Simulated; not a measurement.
`C[SiH2][SiH](C)F`, charge 0, multiplicity 1.

(1) Give a relaxed structure at PBE0-D4/def2-TZVP. (Best estimate.)

Results:

(1) The program gave:
Z-matrix (Å, degrees):
```
C
Si 1 1.880
H 1 1.092 2 110.9
H 1 1.092 2 110.7 3 -119.9
H 1 1.092 2 110.9 3 120.2
Si 2 2.347 1 110.2 3 -60.4
H 2 1.490 1 110.2 3 178.3
H 2 1.492 1 109.9 3 59.8
F 6 1.612 2 109.3 1 -178.6
C 6 1.863 2 112.3 1 61.0
H 6 1.492 2 110.6 1 -61.6
H 10 1.092 6 111.3 2 57.8
H 10 1.094 6 110.1 2 -62.0
H 10 1.093 6 110.9 2 178.6
```
This is one stationary point; other conformers may exist.

Wall-clock time of a run on this molecule (14 atoms): PBE0-D4/def2-TZVP relaxation, 22 s. It ran on 4 threads of Arm Neoverse V2. The host was shared with other jobs. The program was a development build.
